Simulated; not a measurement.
All-electron atom: Po in [Hg] 6p4. Method: Dirac Kohn-Sham, BLYP, spin-unpolarised, spherical densities, finite nucleus; open shells are shared between the two j in proportion to 2j + 1; Fermi nuclear charge, rms radius 5.5628 fm; computed with a radial shooting solver on a logarithmic mesh with Libxc functionals.

Spin-orbit splittings of the eigenvalues, e(l+1/2) - e(l-1/2), with zeta = 2 splitting/(2l+1) and mean radii in bohr:

shell,occ.,splitting (eV),zeta (eV),<r> j=l-1/2,<r> j=l+1/2
2p,6,2457,1638,0.05291,0.06208
3p,6,551.9,368.0,0.1587,0.1754
3d,10,116.6,46.63,0.1521,0.1571
4p,6,137.0,91.31,0.3704,0.4053
4d,10,25.56,10.22,0.4079,0.4190
4f,14,5.978,1.708,0.4262,0.4322
5p,6,27.20,18.13,0.8592,0.9470
5d,10,3.442,1.377,1.154,1.194
6p,4,2.421,1.614,2.548,2.973

Time and hardware: the calculation behind this took 0.15 s on one thread (processor not recorded).
